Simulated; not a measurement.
Computed with an electronic-structure code on PBE0-D4/def2-TZVP structures; ΔE is electronic, products minus reactants. CCSD(T)/CBS adds triple-zeta CCSD(T) − MP2 to the extrapolated MP2 energy (def2 sets, frozen cores). Functionals use def2-TZVPP. B3LYP here is the variant with VWN-RPA as its local correlation; programs differ in this. HSE06 is defined as in plane-wave codes. Open shells (•) are unrestricted, without spin–orbit coupling. Elements past krypton have def2 core potentials. For In outer-core shells are correlated without core-valence functions, which leaves a few kJ/mol of doubt a bond.

`C[CH](C)[InH2]` → `C[CH]C`• + `[InH2]`•  (homolysis of the C–In bond)

```json
{"level": "LDA (SPW92)", "ΔE (kJ/mol)": "274.2", "difference from CCSD(T)/CBS": "16.3"}
{"level": "revPBE-D4", "ΔE (kJ/mol)": "218.1", "difference from CCSD(T)/CBS": "-39.8"}
{"level": "BLYP-D4", "ΔE (kJ/mol)": "212.2", "difference from CCSD(T)/CBS": "-45.7"}
{"level": "r2SCAN-D4", "ΔE (kJ/mol)": "209.7", "difference from CCSD(T)/CBS": "-48.2"}
{"level": "B97M-V", "ΔE (kJ/mol)": "227.3", "difference from CCSD(T)/CBS": "-30.6"}
{"level": "PBE0-D4", "ΔE (kJ/mol)": "225.6", "difference from CCSD(T)/CBS": "-32.3"}
{"level": "B3LYP-D4", "ΔE (kJ/mol)": "216.2", "difference from CCSD(T)/CBS": "-41.7"}
{"level": "r2SCANh-D4", "ΔE (kJ/mol)": "208.8", "difference from CCSD(T)/CBS": "-49.1"}
{"level": "r2SCAN0-D4", "ΔE (kJ/mol)": "207.7", "difference from CCSD(T)/CBS": "-50.2"}
{"level": "HSE06-D4", "ΔE (kJ/mol)": "225.4", "difference from CCSD(T)/CBS": "-32.5"}
{"level": "BHLYP-D4", "ΔE (kJ/mol)": "212.9", "difference from CCSD(T)/CBS": "-45.0"}
{"level": "CAM-B3LYP-D4", "ΔE (kJ/mol)": "222.4", "difference from CCSD(T)/CBS": "-35.5"}
{"level": "ωB97X-V", "ΔE (kJ/mol)": "243.9", "difference from CCSD(T)/CBS": "-14.0"}
{"level": "ωB97M-V", "ΔE (kJ/mol)": "240.2", "difference from CCSD(T)/CBS": "-17.7"}
{"level": "B2PLYP", "ΔE (kJ/mol)": "223.6", "difference from CCSD(T)/CBS": "-34.3"}
{"level": "PBE-QIDH", "ΔE (kJ/mol)": "238.9", "difference from CCSD(T)/CBS": "-19.0"}
{"level": "PBE", "ΔE (kJ/mol)": "217.7", "difference from CCSD(T)/CBS": "-40.2"}
{"level": "revPBE", "ΔE (kJ/mol)": "196.8", "difference from CCSD(T)/CBS": "-61.1"}
{"level": "BLYP", "ΔE (kJ/mol)": "192.5", "difference from CCSD(T)/CBS": "-65.4"}
{"level": "r2SCAN", "ΔE (kJ/mol)": "207.3", "difference from CCSD(T)/CBS": "-50.6"}
{"level": "B3LYP", "ΔE (kJ/mol)": "200.6", "difference from CCSD(T)/CBS": "-57.3"}
{"level": "r2SCANh", "ΔE (kJ/mol)": "206.1", "difference from CCSD(T)/CBS": "-51.8"}
{"level": "r2SCAN0", "ΔE (kJ/mol)": "204.7", "difference from CCSD(T)/CBS": "-53.2"}
{"level": "HSE06", "ΔE (kJ/mol)": "217.4", "difference from CCSD(T)/CBS": "-40.5"}
{"level": "BHLYP", "ΔE (kJ/mol)": "198.6", "difference from CCSD(T)/CBS": "-59.3"}
{"level": "CAM-B3LYP", "ΔE (kJ/mol)": "213.5", "difference from CCSD(T)/CBS": "-44.4"}
{"level": "LC-ωPBE", "ΔE (kJ/mol)": "224.8", "difference from CCSD(T)/CBS": "-33.1"}
{"level": "RPA@PBE/def2-TZVPP", "ΔE (kJ/mol)": "240.4", "difference from CCSD(T)/CBS": "-17.5"}
{"level": "HF/def2-SVP", "ΔE (kJ/mol)": "119.7", "difference from CCSD(T)/CBS": "-138.2"}
{"level": "MP2/def2-SVP", "ΔE (kJ/mol)": "241.7", "difference from CCSD(T)/CBS": "-16.2"}
{"level": "CCSD/def2-SVP", "ΔE (kJ/mol)": "218.2", "difference from CCSD(T)/CBS": "-39.7"}
{"level": "CCSD(T)/def2-SVP", "ΔE (kJ/mol)": "226.7", "difference from CCSD(T)/CBS": "-31.2"}
{"level": "SCS-MP2/def2-TZVPP", "ΔE (kJ/mol)": "258.1", "difference from CCSD(T)/CBS": "0.2"}
{"level": "CCSD/def2-TZVPP", "ΔE (kJ/mol)": "233.4", "difference from CCSD(T)/CBS": "-24.5"}
{"level": "CCSD(T)/def2-TZVPP", "ΔE (kJ/mol)": "245.7", "difference from CCSD(T)/CBS": "-12.2"}
{"level": "HF/def2-QZVPP", "ΔE (kJ/mol)": "120.0", "difference from CCSD(T)/CBS": "-137.9"}
{"level": "MP2/def2-QZVPP", "ΔE (kJ/mol)": "273.9", "difference from CCSD(T)/CBS": "16.0"}
{"level": "SCS-MP2/def2-QZVPP", "ΔE (kJ/mol)": "265.5", "difference from CCSD(T)/CBS": "7.6"}
{"level": "MP2/CBS(def2)", "ΔE (kJ/mol)": "279.1", "difference from CCSD(T)/CBS": "21.2"}
{"level": "CCSD/CBS(def2)", "ΔE (kJ/mol)": "245.7", "difference from CCSD(T)/CBS": "-12.2"}
{"level": "CCSD(T)/CBS", "ΔE (kJ/mol)": "257.9", "difference from CCSD(T)/CBS": "0"}
```

Largest T1 diagnostic among the species: 0.018.

In def2-TZVPP, CCSD(T) changes the Hartree–Fock value by +125.8 kJ/mol (the triples alone add +12.3 kJ/mol) and MP2 changes it by +146.9 kJ/mol; breaking electron pairs costs correlation energy, which Hartree–Fock lacks. From BLYP to BHLYP (50 % exact exchange), in def2-TZVPP and without D4, ΔE moves by +6.1 kJ/mol. Leaving LDA and LC-ωPBE aside and taking each functional with its dispersion term where it has one, the values spread over 36.3 kJ/mol, from r2SCAN0-D4 to ωB97X-V. LDA lies +56.6 kJ/mol from PBE without D4, its usual overbinding.

CCSD(T)/CBS has its own doubt, a few kJ/mol and more with outer-core shells, so smaller differences from it don't rank the levels.

Wall times of runs on species here (3 to 13 atoms): HSE06-D4/def2-TZVPP single point (2 runs), 1 to 3.2 s each; BHLYP-D4/def2-TZVPP single point (3 runs), 0.9 to 8.5 s each; r2SCAN-D4/def2-TZVPP single point (3 runs), 2 to 11 s each; wB97X-V/def2-TZVPP single point (3 runs), 2.7 to 18 s each; CCSD(T)/def2-QZVPP single point, 16 s; PBE0-D4/def2-TZVP vibrational analysis (3 runs), 11 s to 10 min each. They ran on 2 threads (processor not recorded). The program was a development build.
